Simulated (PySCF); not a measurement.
Here is a job for PySCF.
```python
from pyscf import gto, scf, dft

mol = gto.Mole()
mol.atom = '''
    C     2.36661495   -0.12619185    0.24717262
    O     1.07480002   -0.25199685    0.88042613
    C     0.10937954    0.77036453    0.54592923
    C    -0.75192641    0.19441294   -0.61376919
    C    -2.17918002    0.69870354   -0.57404255
    O    -0.65341053   -1.22418938   -0.47085191
    H     2.28582328   -0.07100439   -0.83805283
    H     2.94889462   -1.00127445    0.53127219
    H     2.85431223    0.76743456    0.63433318
    H     0.53921333   -1.06622632    0.43861294
    H    -0.49794260    0.92202136    1.44290896
    H     0.60261658    1.70361411    0.28107471
    H    -0.29008700    0.43189425   -1.57822099
    H    -2.74978232    0.28220415   -1.40027805
    H    -2.66131296    0.42441196    0.36279328
    H    -2.19491570    1.78067518   -0.66519481
    H    -1.47726349   -1.58799572   -0.11758277
'''
mol.basis = 'sto-3g'
mol.charge = 1
mol.verbose = 4
mol.build()

mf = dft.RKS(mol)
mf.xc = 'r2scan'
mf.kernel()
```

Question: What does this run give for the nuclear repulsion energy, total energy, HOMO-LUMO gap, number of basis functions, Mulliken (on the basis functions themselves) charges in atom order?

Answer: 
The nuclear repulsion energy is 278.1114 Eh and the total energy is -305.1788 Eh. The HOMO-LUMO gap comes out as 8.62 eV, the number of basis functions is 41 and the Mulliken (on the basis functions themselves) charges in atom order is C1 -0.13, O2 -0.12, C3 -0.05, C4 0.03, C5 -0.26, O6 -0.26, H7 0.14, H8 0.16, H9 0.15, H10 0.29, H11 0.14, H12 0.15, H13 0.12, H14 0.12, H15 0.10, H16 0.13, H17 0.29.
